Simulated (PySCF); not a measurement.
From one molecule to another.

First species: C6H4F3P.
Z-matrix (Å and degrees, GFN2-xTB geometry), rows numbered from 1:
```
F 
C   1  1.3462
F   2  1.3397  1  106.40
F   2  1.3494  1  105.73  3   112.62
C   2  1.5020  1  112.31  3  -124.98
C   5  1.3891  2  119.82  1   131.56
C   6  1.3773  5  122.74  2   179.22
P   7  1.7358  6  125.68  5    -0.20
C   8  1.7368  7   99.97  6     0.02
C   9  1.3758  8  125.45  7     0.02
H   6  1.0816  5  118.31  2    -1.00
H   7  1.0823  6  117.78  5   179.89
H   9  1.0822  8  116.67  7  -179.90
H  10  1.0821  5  117.89  2     1.05
```

Second species: CH6N2Si2.
SMILES: `N#C[SiH2]N[SiH3]`

Levels: PBE0/def2-SVPD for dipole moment, HOMO energy, LUMO energy, HOMO–LUMO gap, static isotropic polarisability and electronic spatial extent ⟨r²⟩ about the centre of nuclear charge; TDDFT PBE0/def2-SVPD for lowest singlet excitation; TDA PBE0/def2-SVPD for lowest triplet excitation (Tamm–Dancoff); GFN2-xTB for rotational constant A and rotational constant C. Geometries: GFN2-xTB. All species are isolated and taken at one optimised geometry, non-relativistic unless stated; the electronic structure was computed with PySCF and density fitting.

Dipoles, sizes and rotational constants follow the conformer. The torsions of the flexible species, by atom-mapped SMILES:
- `[F:1][C:2]([F:3])([F:4])[c:5]1[cH:6][cH:7][p:8][cH:9][cH:10]1`: F1–C2–C5–C6 132°
- `[N:1]#[C:2][SiH2:3][NH:4][SiH3:5]`: C2–Si3–N4–Si5 -179°

Values for the first species:

| Property | Result |
| --- | --- |
| Dipole moment | 1.48 D |
| HOMO energy | -7.75 eV |
| LUMO energy | -2.18 eV |
| HOMO–LUMO gap | 5.57 eV |
| Lowest singlet excitation | 4.81 eV |
| Lowest triplet excitation (Tamm–Dancoff) | 3.17 eV |
| Static isotropic polarisability | 93.9 au |
| Electronic spatial extent ⟨r²⟩ about the centre of nuclear charge | 1695 bohr² |
| Rotational constant A | 2.715 GHz |
| Rotational constant C | 0.613 GHz |

Q: Estimate the same properties for the second species, and the change in each.

A: 
| property | first | second | second less first |
| --- | --- | --- | --- |
| dipole moment | 1.48 D | 3.48 D | +2.00 D |
| HOMO energy | -7.75 eV | -7.97 eV | -0.22 eV |
| LUMO energy | -2.18 eV | -0.94 eV | +1.24 eV |
| HOMO–LUMO gap | 5.57 eV | 7.03 eV | +1.46 eV |
| lowest singlet excitation | 4.81 eV | 5.70 eV | +0.89 eV |
| lowest triplet excitation (Tamm–Dancoff) | 3.17 eV | 5.41 eV | +2.24 eV |
| static isotropic polarisability | 93.9 au | 73.9 au | -20.0 au |
| electronic spatial extent ⟨r²⟩ about the centre of nuclear charge | 1695 bohr² | 968 bohr² | -727 bohr² |
| rotational constant A | 2.715 GHz | 10.897 GHz | +8.182 GHz |
| rotational constant C | 0.613 GHz | 1.165 GHz | +0.552 GHz |

On the first: In wavenumbers S1 is 38800 cm⁻¹ (1 eV = 8065.54 cm⁻¹). The polarisability is 13.92 Å³ as a volume (1 au = 0.148185 Å³), or 1.15 au for each of the 82 electrons.

On the second: No computed singlet falls in the visible range (750 to 380 nm, 1.65 to 3.26 eV); S1 lies 2.44 eV above its blue end. S1 lies 1.33 eV below the HOMO–LUMO gap; its leading configuration is HOMO→LUMO, weight 0.99.

Timing: of two timed runs behind this (TDDFT PBE0/def2-SVPD; inputs of 11 to 14 atoms), the shorter took 30 s of wall time and the longer 40 s, on one thread of Arm Neoverse N1 (where recorded). Some hosts were shared with other jobs, which can slow a run.
